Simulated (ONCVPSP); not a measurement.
# LDA (Perdew-Zunger) ONCV dataset for Cr, scalar-relativistic all-electron reference.

- Element: chromium
- Generator: ONCVPSP 4.0.1
- Type: optimised norm-conserving Vanderbilt (ONCV)
- Functional: LDA (Perdew-Zunger)
- Relativity: scalar-relativistic
- Frozen core: [Ar]
- Valence charge: 6
- Reference configuration: 3d6
- Partial waves: s scattering state at 0.06 Ha: rc 1.30 bohr, ncon 3, nbas 6, qcut 3.9 1/bohr, 3 projectors, debl 1.1 Ha; p scattering state at 0.07 Ha: rc 1.60 bohr, ncon 4, nbas 7, qcut 5.1 1/bohr, 2 projectors, debl 3.9 Ha; 3d: rc 1.60 bohr, ncon 4, nbas 9, qcut 11.8 1/bohr, 1 projector
- Local potential: polynomial inside 0.80 bohr (lpopt 5, dvloc0 4 Ha)
- Core correction: polynomial model core, fcfact 0.65

All-electron outer shells of the reference configuration (LDA (Perdew-Zunger), scalar-relativistic, ld1.x):

| shell | level (eV) | outermost node (bohr) | outermost maximum (bohr) |
| --- | --- | --- | --- |
| 3d | -1.51 | – | 0.85 |

Does the generator finish with these settings?

No. ONCVPSP 4.0.1 stopped with "sratom123: lschfb convergence ERROR n,l,iter= 3 2 4": the all-electron bound-state solver failed for one shell.

Cost: the ONCVPSP run behind this lasted 0.04 s of wall time on one thread (processor not recorded).
